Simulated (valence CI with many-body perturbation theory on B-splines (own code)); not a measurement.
## Level structure of Ts44+

Computed by configuration interaction combined with many-body perturbation theory (CI+MBPT): five valence electrons over a frozen Dirac-Fock core [Xe] 4f14, a basis of 7 s, 7 p, 8 d, 6 f, 4 g, 1 h functions for each j, with the one-electron correlation potential Σ1, the two-electron term Σ2, the three-electron term Σ3, Breit, model QED; selected CI, second order for the rest, scaled by the run's own slope (own B-spline code, finite nucleus).

The last digits are not significant, and no measured levels were compared; by estimate large intervals hold to a few tenths of a per cent, small ones and those within an open d or f shell to about a per cent. Excitations out of the core, of the other parity, are not computed and may begin above about 145 eV (a cautious bound); beyond it only levels of the ground parity were kept, without lifetimes. The start configuration was taken from a lighter ion of the sequence.

Levels 1 to 37 of 37, with energies above the lowest level, (5d3/2^4 5d5/2) J=5/2. "Leading %" is the weight of the configuration and term that name the level; weights of strongly mixed levels are sums over their largest components and can fall short. In the jj column 3d3/2^4 stands for four electrons in 3d with j = 3/2. Lifetimes count E1, E2, E3, M1 and M2 decay at the calculated energies, and are blank where another channel may lead or the interval is too uncertain; long ones can be off by a factor of two.

| No. | Configuration | Term | J | E (cm⁻¹) | Leading % | Second component | Lifetime | Leading jj |
| --- | --- | --- | --- | --- | --- | --- | --- | --- |
| 1 | 5d5 | 2D | 5/2 | 0 | 28 | 22 % 5d5 4P |  | 5d3/2^4 5d5/2 (99 %) |
| 2 | 5d5 | 6S | 5/2 | 379100 | 29 | 24 % 5d5 4P | 634 ns | 5d3/2^3 5d5/2^2 (99 %) |
| 3 | 5d5 | 4G | 7/2 | 410930 | 29 | 25 % 5d5 2F | 1.42 μs | 5d3/2^3 5d5/2^2 (100 %) |
| 4 | 5d5 | 4D | 3/2 | 415700 | 37 | 25 % 5d5 4P | 709 ns | 5d3/2^3 5d5/2^2 (99 %) |
| 5 | 5d5 | 2H | 11/2 | 419220 | 47 | 28 % 5d5 4G |  | 5d3/2^3 5d5/2^2 (100 %) |
| 6 | 5d5 | 2G | 9/2 | 432160 | 37 | 23 % 5d5 4F | 329 μs | 5d3/2^3 5d5/2^2 (99 %) |
| 7 | 5d5 | 2D | 5/2 | 442350 | 41 | 22 % 5d5 2F | 35.1 μs | 5d3/2^3 5d5/2^2 (99 %) |
| 8 | 5d5 | 2F | 7/2 | 453450 | 40 | 38 % 5d5 2G | 43.0 μs | 5d3/2^3 5d5/2^2 (99 %) |
| 9 | 5d5 | 2S | 1/2 | 455050 | 37 | 31 % 5d5 4P | 111 μs | 5d3/2^3 5d5/2^2 (98 %) |
| 10 | 5d5 | 2D | 3/2 | 505720 | 67 | 16 % 5d5 4F | 10.7 μs | 5d3/2^3 5d5/2^2 (98 %) |
| 11 | 5d5 | 6S | 5/2 | 786150 | 40 | 25 % 5d5 4G | 345 ns | 5d3/2^2 5d5/2^3 (98 %) |
| 12 | 5d5 | 4D | 7/2 | 812610 | 52 | 43 % 5d5 4G | 583 ns | 5d3/2^2 5d5/2^3 (100 %) |
| 13 | 5d5 | 4G | 11/2 | 817890 | 51 | 48 % 5d5 2I | 872 ns | 5d3/2^2 5d5/2^3 (100 %) |
| 14 | 5d5 | 4G | 9/2 | 821310 | 66 | 34 % 5d5 2G | 869 ns | 5d3/2^2 5d5/2^3 (99 %) |
| 15 | 5d5 | 4D | 1/2 | 831150 | 79 | 19 % 5d5 2S | 466 ns | 5d3/2^2 5d5/2^3 (99 %) |
| 16 | 5d5 | 2I | 13/2 | 835770 | 100 |  | 4.39 μs | 5d3/2^2 5d5/2^3 (100 %) |
| 17 | 5d5 | 4P | 3/2 | 838010 | 54 | 36 % 5d5 4F | 374 ns | 5d3/2^2 5d5/2^3 (99 %) |
| 18 | 5d5 | 2F | 5/2 | 839840 | 42 | 33 % 5d5 4D | 640 ns | 5d3/2^2 5d5/2^3 (99 %) |
| 19 | 5d5 | 2H | 9/2 | 858210 | 52 | 48 % 5d5 4F | 596 ns | 5d3/2^2 5d5/2^3 (100 %) |
| 20 | 5d5 | 2G | 7/2 | 863270 | 61 | 36 % 5d5 2F | 1.81 μs | 5d3/2^2 5d5/2^3 (100 %) |
| 21 | 5d5 | 4F | 5/2 | 866340 | 66 | 26 % 5d5 2D | 536 ns | 5d3/2^2 5d5/2^3 (99 %) |
| 22 | 5d5 | 2D | 3/2 | 866460 | 81 | 18 % 5d5 4D | 1.38 μs | 5d3/2^2 5d5/2^3 (98 %) |
| 23 | 5d5 | 4P | 1/2 | 883960 | 51 | 45 % 5d5 2P | 787 ns | 5d3/2^2 5d5/2^3 (97 %) |
| 24 | 5d5 | 2G | 7/2 | 887600 | 49 | 30 % 5d5 2F | 1.13 μs | 5d3/2^2 5d5/2^3 (99 %) |
| 25 | 5d5 | 2G | 9/2 | 911080 | 81 | 10 % 5d5 2H | 2.10 μs | 5d3/2^2 5d5/2^3 (99 %) |
| 26 | 5d5 | 2P | 3/2 | 947100 | 74 | 23 % 5d5 2D | 1.97 μs | 5d3/2^2 5d5/2^3 (99 %) |
| 27 | 5d5 | 2D | 5/2 | 961920 | 83 | 9 % 5d5 2F | 1.32 μs | 5d3/2^2 5d5/2^3 (98 %) |
| 28 | 5d5 | 4P | 5/2 | 1227400 | 32 | 24 % 5d5 2F |  | 5d3/2 5d5/2^4 (99 %) |
| 29 | 5d5 | 2F | 7/2 | 1255200 | 28 | 26 % 5d5 4F |  | 5d3/2 5d5/2^4 (99 %) |
| 30 | 5d5 | 4D | 3/2 | 1260900 | 33 | 26 % 5d5 2D |  | 5d3/2 5d5/2^4 (99 %) |
| 31 | 5d5 | 2H | 11/2 | 1263600 | 52 | 26 % 5d5 2I |  | 5d3/2 5d5/2^4 (99 %) |
| 32 | 5d5 | 2G | 9/2 | 1278500 | 47 | 21 % 5d5 4F |  | 5d3/2 5d5/2^4 (99 %) |
| 33 | 5d5 | 2D | 5/2 | 1290200 | 53 | 23 % 5d5 2F |  | 5d3/2 5d5/2^4 (99 %) |
| 34 | 5d5 | 2G | 7/2 | 1298900 | 46 | 38 % 5d5 2F |  | 5d3/2 5d5/2^4 (99 %) |
| 35 | 5d5 | 2S | 1/2 | 1311200 | 40 | 36 % 5d5 2P |  | 5d3/2 5d5/2^4 (98 %) |
| 36 | 5d5 | 2D | 3/2 | 1359400 | 73 | 14 % 5d5 2P |  | 5d3/2 5d5/2^4 (98 %) |
| 37 | 5d5 | 2D | 5/2 | 1691600 | 34 | 23 % 5d5 2F |  | 5d5/2^5 (99 %) |

The ionisation energy to 5d4 3P_0 of the next ion comes out as 1714.1 eV. All 37 levels together are meant to be complete up to 1171700 cm⁻¹.

Cost: the calculation behind this took 7.3 min of wall time on one thread of Intel Xeon at 2.3 GHz. The host was shared, so the time is rough.
